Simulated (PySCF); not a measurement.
Basis-set dependence of population analyses: 3-hydroxypyridine

3-hydroxypyridine, C₅H₅NO.
Atom-mapped SMILES: `[OH:1][c:2]1[cH:3][cH:4][cH:5][n:6][cH:7]1` (hydrogens: H8 on O1; H9 on C3; H10 on C4; H11 on C5; H12 on C7)

PBE0 throughout (PySCF), one geometry, spherical d and f functions. Isolated species at its PBE0-D3(BJ)/def2-SVP geometry (one conformer only). The first 7 of 12 kinds of atom are listed.

Mulliken charges (e):

```tsv
basis	functions	O1	C2	C3	C4	C5	N6	C7
STO-3G	40	-0.243	+0.092	-0.098	-0.086	-0.010	-0.232	-0.028
pcSseg-0	73	-0.644	+0.124	-0.126	-0.317	+0.099	-0.655	+0.132
6-31G	73	-0.632	+0.261	-0.126	-0.178	-0.022	-0.388	-0.044
6-31G*	108	-0.658	+0.348	-0.172	-0.189	-0.016	-0.376	-0.084
cc-pVDZ	123	-0.183	+0.004	+0.057	-0.060	+0.095	-0.211	+0.068
def2-SVP	123	-0.209	+0.082	+0.009	-0.060	+0.036	-0.156	-0.011
pcSseg-1	144	-0.367	+0.083	-0.042	-0.172	+0.130	-0.406	+0.099
aug-cc-pVDZ	206	-0.683	+0.950	+0.655	+0.923	+0.118	-0.367	+0.338
6-311+G(2d,p)	219	-0.433	+0.263	-0.004	+0.022	-0.160	-0.286	-0.146
def2-TZVP	247	-0.382	+0.261	-0.222	-0.063	-0.079	-0.200	-0.134
cc-pVTZ	280	-0.257	+0.168	-0.127	-0.122	-0.071	-0.153	-0.136
IGLO-III	295	-0.388	+0.285	-0.126	-0.077	+0.009	-0.358	-0.023
pcSseg-2	322	-0.344	+0.210	+0.013	-0.071	+0.108	-0.303	+0.046
```

IAO charges (e):

```json
{"basis": "STO-3G", "functions": "40", "O1": "-0.265", "C2": "+0.094", "C3": "-0.158", "C4": "-0.146", "C5": "-0.080", "N6": "-0.171", "C7": "-0.111"}
{"basis": "pcSseg-0", "functions": "73", "O1": "-0.427", "C2": "+0.160", "C3": "-0.161", "C4": "-0.167", "C5": "-0.052", "N6": "-0.241", "C7": "-0.095"}
{"basis": "6-31G", "functions": "73", "O1": "-0.451", "C2": "+0.168", "C3": "-0.161", "C4": "-0.166", "C5": "-0.057", "N6": "-0.245", "C7": "-0.097"}
{"basis": "6-31G*", "functions": "108", "O1": "-0.461", "C2": "+0.192", "C3": "-0.161", "C4": "-0.163", "C5": "-0.035", "N6": "-0.261", "C7": "-0.074"}
{"basis": "cc-pVDZ", "functions": "123", "O1": "-0.459", "C2": "+0.193", "C3": "-0.167", "C4": "-0.166", "C5": "-0.038", "N6": "-0.256", "C7": "-0.077"}
{"basis": "def2-SVP", "functions": "123", "O1": "-0.454", "C2": "+0.189", "C3": "-0.162", "C4": "-0.163", "C5": "-0.035", "N6": "-0.254", "C7": "-0.075"}
{"basis": "pcSseg-1", "functions": "144", "O1": "-0.465", "C2": "+0.189", "C3": "-0.164", "C4": "-0.168", "C5": "-0.037", "N6": "-0.263", "C7": "-0.076"}
{"basis": "aug-cc-pVDZ", "functions": "206", "O1": "-0.482", "C2": "+0.194", "C3": "-0.166", "C4": "-0.170", "C5": "-0.037", "N6": "-0.268", "C7": "-0.073"}
{"basis": "6-311+G(2d,p)", "functions": "219", "O1": "-0.483", "C2": "+0.194", "C3": "-0.165", "C4": "-0.170", "C5": "-0.036", "N6": "-0.270", "C7": "-0.073"}
{"basis": "def2-TZVP", "functions": "247", "O1": "-0.480", "C2": "+0.196", "C3": "-0.166", "C4": "-0.170", "C5": "-0.036", "N6": "-0.268", "C7": "-0.073"}
{"basis": "cc-pVTZ", "functions": "280", "O1": "-0.478", "C2": "+0.197", "C3": "-0.168", "C4": "-0.170", "C5": "-0.037", "N6": "-0.266", "C7": "-0.074"}
{"basis": "IGLO-III", "functions": "295", "O1": "-0.484", "C2": "+0.195", "C3": "-0.167", "C4": "-0.171", "C5": "-0.037", "N6": "-0.269", "C7": "-0.073"}
{"basis": "pcSseg-2", "functions": "322", "O1": "-0.482", "C2": "+0.196", "C3": "-0.166", "C4": "-0.170", "C5": "-0.036", "N6": "-0.269", "C7": "-0.073"}
```

Hirshfeld charges (e):

```
        basis  functions      O1      C2      C3      C4      C5      N6      C7
       STO-3G         40  -0.117  +0.069  -0.041  -0.025  +0.017  -0.171  -0.005
     pcSseg-0         73  -0.180  +0.069  -0.051  -0.046   0.000  -0.154  -0.024
        6-31G         73  -0.189  +0.070  -0.047  -0.045  +0.001  -0.173  -0.021
       6-31G*        108  -0.183  +0.070  -0.048  -0.046  +0.001  -0.172  -0.015
      cc-pVDZ        123  -0.167  +0.066  -0.054  -0.049  -0.003  -0.149  -0.021
     def2-SVP        123  -0.174  +0.071  -0.054  -0.049  -0.001  -0.154  -0.019
     pcSseg-1        144  -0.179  +0.070  -0.054  -0.050  -0.001  -0.162  -0.017
  aug-cc-pVDZ        206  -0.179  +0.067  -0.054  -0.052  -0.004  -0.165  -0.017
6-311+G(2d,p)        219  -0.181  +0.064  -0.053  -0.051  -0.004  -0.168  -0.016
    def2-TZVP        247  -0.181  +0.067  -0.053  -0.051  -0.004  -0.164  -0.017
      cc-pVTZ        280  -0.178  +0.068  -0.054  -0.051  -0.004  -0.160  -0.017
     IGLO-III        295  -0.181  +0.068  -0.054  -0.051  -0.004  -0.165  -0.017
     pcSseg-2        322  -0.183  +0.069  -0.053  -0.051  -0.004  -0.165  -0.016
```

Task: Which scheme is steadiest as the basis changes?

Result: Largest range over the bases for any column: Hirshfeld 0.07 e, IAO 0.22 e, Mulliken 1.24 e. Hirshfeld charges move least and Mulliken charges most, counted in e. Without the minimal STO-3G basis the ranges are Hirshfeld 0.02, IAO 0.06, Mulliken 1.24 e.

Task: How much do the charges still move between the two largest bases, IGLO-III and pcSseg-2?

Result: At most, over all atoms: Mulliken 0.139 e, IAO 0.001 e, Hirshfeld 0.002 e.

Task: What do the same runs give for the total energy, the frontier levels and the dipole moment?

Result: 
| basis | energy (Eh) | HOMO (eV) | LUMO (eV) | μ (D) |
| --- | --- | --- | --- | --- |
| STO-3G | -319.0316 | -4.59 | 2.28 | 1.68 |
| pcSseg-0 | -322.3783 | -7.11 | -0.80 | 1.29 |
| 6-31G | -323.0319 | -6.85 | -0.51 | 1.25 |
| 6-31G* | -323.1273 | -6.64 | -0.42 | 1.34 |
| cc-pVDZ | -323.1610 | -6.72 | -0.56 | 1.39 |
| def2-SVP | -322.9025 | -6.84 | -0.67 | 1.40 |
| pcSseg-1 | -323.0986 | -6.96 | -0.82 | 1.36 |
| aug-cc-pVDZ | -323.1821 | -6.92 | -0.89 | 1.37 |
| 6-311+G(2d,p) | -323.2296 | -6.93 | -0.89 | 1.36 |
| def2-TZVP | -323.2568 | -6.89 | -0.82 | 1.36 |
| cc-pVTZ | -323.2472 | -6.85 | -0.76 | 1.38 |
| IGLO-III | -323.2627 | -6.92 | -0.89 | 1.38 |
| pcSseg-2 | -323.2573 | -6.94 | -0.89 | 1.36 |

The dipole is fixed by the density alone, so its range of 0.43 D shows that the density itself changes with the basis, not only its division among atoms.

Timing: 13 timed runs behind this (inputs of 12 atoms) took 2.7 to 38 s of wall time each (median 13 s), on one thread (processor not recorded). Of these: PBE0/STO-3G NMR shielding, 2.7 s; PBE0/6-31G NMR shielding, 5.4 s; PBE0/cc-pVDZ NMR shielding, 10 s; PBE0/6-311+G(2d,p) NMR shielding, 22 s; PBE0/cc-pVTZ NMR shielding, 32 s; PBE0/IGLO-III NMR shielding, 38 s. This isn't a like-for-like benchmark.
